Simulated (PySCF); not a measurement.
## How methods differ on the excitation energy of Cm

Cm [Rn] 5f7 6d1 7s2 (9D) → Cm [Rn] 5f8 6d1 7s1 (high-spin determinant), as a difference of total energies. Calculation: PySCF 2.14, in cc-pVDZ-X2C (9s8p6d4f1g, 100 functions); the spin-free X2C one-electron Hamiltonian (Gaussian nucleus). Correlated levels: valence: [Xe] 4f14 5d10 frozen; valence and next inner shell: [Kr] 4d10 4f14 frozen. The calculations carry no spin-orbit coupling.

```tsv
method	excitation energy (eV)
UHF	4.261
LDA	1.355
PBE	1.254
PBE0	1.880
r2SCAN	1.434
MP2 (valence)	2.666
SCS-MP2 (valence)	2.757
MP2 (valence and next inner shell)	2.640
SCS-MP2 (valence and next inner shell)	2.848
```

Problem. How much does correlation contribute at MP2 (valence and next inner shell)?

Solution. 2.640 − (4.261) = -1.621 eV, measured against UHF.

A first-order spin-orbit estimate (lowest level to lowest level, LS coupling) adds -0.033 eV.

One determinant can mix LS terms or lose the atom's symmetry, so its energy needn't be that of a pure term.
